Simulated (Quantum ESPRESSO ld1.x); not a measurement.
The numbers below are computed, except where a source is named.
Species: the neptunium ion Np22+. Configuration: [Xe] 4f14 5d3. Level of theory: scalar-relativistic Kohn-Sham, relativistic LDA (MacDonald-Vosko exchange, VWN5 correlation), spin-unpolarised, spherical densities, point nucleus (ld1.x of Quantum ESPRESSO 7.5). Some entries of the table are withheld. Estimate them.

| orbital | occ. | eigenvalue (eV) | <r^2> (bohr^2) |
|---|---|---|---|
| 1s | 2 | -118833 | 0.0002558 |
| 2s | 2 | -22745.0 | 0.003814 |
| 2p | 6 | -18935.6 | 0.003427 |
| 3s | 2 | (1) | 0.02438 |
| 3p | 6 | (2) | 0.02622 |
| 3d | 10 | (3) | 0.02179 |
| 4s | 2 | -1940.37 | 0.1116 |
| 4p | 6 | -1593.57 | 0.1302 |
| 4d | 10 | -1250.88 | (4) |
| 4f | 14 | -888.834 | 0.1360 |
| 5s | 2 | -788.641 | 0.4403 |
| 5p | 6 | -671.288 | 0.5323 |
| 5d | 3 | -545.860 | 0.6466 |

Answer. 
(1) 3s eigenvalue (eV): -6143.52
(2) 3p eigenvalue (eV): -5087.55
(3) 3d eigenvalue (eV): -4189.38
(4) 4d <r^2> (bohr^2): 0.1406

Run time: the calculation behind this took 1.8 s (wall time) on one thread (processor not recorded).
